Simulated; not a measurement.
The same atomization along the group F, Cl, Br, I.

Isolated molecules relaxed with PBE0-D4/def2-TZVP; ΔE leaves out vibrations. CCSD(T)/CBS adds triple-zeta CCSD(T) − MP2 to the extrapolated MP2 energy (def2 sets, frozen cores). This one scheme is used for every species, atoms too. Open shells (•) are unrestricted, without spin–orbit coupling. Spin–orbit coupling would lower the free atoms: a little for C, Cl, F, O; clearly for Br; strongly for I. def2 core potentials past Kr. Bonds to Br, I are less sure, by a few kJ/mol each and by 10 to 20 or more in all where they break to atoms, as the def2 sets lack core-valence functions. Scalar relativity is left out up to krypton.

Question: Order these by ΔE at CCSD(T)/CBS, lowest first. (Best estimate.)
A. `BrC1CO1` → 2 C• + Br• + 3 H• + O•
B. `IC1CO1` → 2 C• + I• + 3 H• + O•
C. `FC1CO1` → 2 C• + F• + 3 H• + O•
D. `ClC1CO1` → 2 C• + Cl• + 3 H• + O•

Answer: B (+2543.5 kJ/mol), A (+2593.2 kJ/mol), D (+2639.4 kJ/mol), C (+2779.0 kJ/mol).

Largest T1 diagnostic: 0.012, for `FC1CO1`.

For atomizations the MP2-based limit and the directly extrapolated one differ by several kJ/mol either way, and by 10 to 25 for some Ge, Se and Sn compounds, so smaller differences from it don't rank the levels.

Wall times of runs on species here (7 atoms): PBE0-D4/def2-TZVP relaxation (4 runs), 11 to 31 s each; PBE0-D4/def2-TZVP vibrational analysis (4 runs), 45 s to 2 min each. They ran on 2 to 4 threads of Arm Neoverse V1 (where recorded). Some hosts were shared with other jobs. The program was a development build.
